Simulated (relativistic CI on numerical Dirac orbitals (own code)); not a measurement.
Radial Dirac CI calculation of Ho⁶⁺: levels, rates and radial parameters.

Command:

```sh
python run_levels.py task.json out
```

Input:

```
atom Ho  Z=67  charge=6  electrons=61
nucleus A=165  rms_radius_fm=5.2022
hamiltonian dirac-coulomb  breit=on  qed=on  c_scale=1
orbitals kli  potential=per-configuration
slater_scale 1
correlation none
mixing on
configurations
  [Kr] 4d10 4f9 5s2 5p4
  [Kr] 4d10 4f8 5s 5p6
  [Kr] 4d10 4f9 5s 5p5
end
```

Hardware: one thread of Neoverse-V1, on a shared host. Rates were computed among at most 60 levels.

How large is the problem, and how long does it take?

5739 determinants at the lowest M give 5739 levels; 34 SCF iterations in all; about 9.4 s of CPU and 0.23 GiB at the peak.
